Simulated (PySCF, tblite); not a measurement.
Isomers of C2H9OSi2 (doublet state), one GFN2-xTB conformer each. Single-point energies are computed at B3LYP/pcH-1 (PySCF, gas phase, no added dispersion term), electronic only. GFN2-xTB treats the open shell by occupation alone, and not every SCF solution was tested for stability.

| SMILES | GFN2-xTB relative energy (kJ/mol) |
| --- | --- |
| COC[SiH][SiH3] | 103.6 |
| [CH2]O[SiH2]C[SiH3] | 0.0 |

Conformers: `[CH3:1][O:2][CH2:3][SiH:4][SiH3:5]` (doublet state) with C1–O2–C3–Si4 179°, O2–C3–Si4–Si5 -28°; `[CH2:1][O:2][SiH2:3][CH2:4][SiH3:5]` (doublet state) with H–C1–O2–Si3 4° and 180°, C1–O2–Si3–C4 180°, O2–Si3–C4–Si5 47°.

Q: What does B3LYP/pcH-1 give for the same structures?

A: 
```json
{"SMILES": "[CH2]O[SiH2]C[SiH3]", "B3LYP/pcH-1 E (Eh)": "-735.84858", "B3LYP/pcH-1 (kJ/mol)": "0.0", "GFN2-xTB (kJ/mol)": "0.0", "point group": "C1"}
{"SMILES": "COC[SiH][SiH3]", "B3LYP/pcH-1 E (Eh)": "-735.80087", "B3LYP/pcH-1 (kJ/mol)": "125.2", "GFN2-xTB (kJ/mol)": "103.6", "point group": "C1"}
```

Both levels put the same isomer lowest. As drawn, the lower has an Si–O bond, which the higher lacks; the higher has an Si–Si bond, which the lower lacks.

Q: What happens when harmonic zero-point energies from GFN2-xTB frequencies are added?

A: 
```
             SMILES  ZPE (kJ/mol)  electronic (kJ/mol)  with ZPE (kJ/mol)
[CH2]O[SiH2]C[SiH3]         245.0                  0.0                0.0
     COC[SiH][SiH3]         259.4                125.2              139.6
```

The zero-point energies span 14.4 kJ/mol. The order is unchanged.

Wall-clock times with 14 atoms in the input: PySCF (2 runs), 52 to 57 s each. They ran on one thread of Arm Neoverse V1 or Arm Neoverse V2. The times give a sense of scale. The hosts were shared with other jobs.
